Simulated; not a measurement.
ZnCCl4O3⁴⁻ (relaxed from a model of [ZnCl4(CO3)]4-, whose bonding it doesn't keep). Total charge -4; singlet. Geometry PBE0-D4/def2-SVPD, loosely relaxed, basis def2-TZVPD.

Cartesian coordinates in Å:
```
Zn -0.497 -0.310 0.696
Cl 0.096 16.782 -1.037
Cl 6.916 -12.359 -9.040
O -1.972 0.056 2.009
C -1.770 -1.121 2.568
O -2.429 -1.540 3.539
O -0.799 -1.809 2.000
Cl 1.486 0.915 0.819
Cl -1.033 -0.614 -1.555
```

| run | HOMO (eV) | LUMO (eV) |
| --- | --- | --- |
| A | 4.82 | 7.14 |
| B | 3.50 | 7.35 |
| C | 3.28 | 7.54 |
| D | 4.58 | 7.64 |
| E | 1.70 | 7.78 |

B3LYP takes the VWN-RPA correlation. A multiply charged anion in the gas phase is held together partly by the finite basis. In the singlet geometry the species has come apart into loosely held pieces.

Problem. The runs used B3LYP, BHLYP, PBE, PBE0, r2SCAN. Estimate which is which.

Solution. A PBE (0 % exact exchange); B B3LYP (20 % exact exchange); C PBE0 (25 % exact exchange); D r2SCAN (0 % exact exchange); E BHLYP (50 % exact exchange). Exact exchange lowers occupied and raises empty levels; among semilocal functionals meta-GGAs tend to open the gap a little, and such runs are hard to tell apart. The gap grows from 2.32 eV (PBE) to 6.08 eV (BHLYP). At PBE-D4/def2-TZVPD, B3LYP-D4/def2-TZVPD, PBE0-D4/def2-TZVPD, r2SCAN-D4/def2-TZVPD and others the highest occupied level of the charge -4 singlet lies above zero (up to 4.82 eV). The electron is either unbound and held by the finite basis, or the level is raised by self-interaction error. The geometry of the charge -4 singlet is only loosely relaxed.

Time and hardware: 5 timed runs behind this (inputs of 9 atoms) took 9.1 to 44 s of wall time each (median 27 s), on 4 threads of Intel Xeon at 2.5 GHz. Among them: PBE-D4/def2-TZVPD single point, 9.1 s; r2SCAN-D4/def2-TZVPD single point, 23 s; B3LYP-D4/def2-TZVPD single point, 27 s; PBE0-D4/def2-TZVPD single point, 44 s. The times give a sense of scale, and aren't a controlled comparison. The hosts were shared with other jobs. The program was a development build.
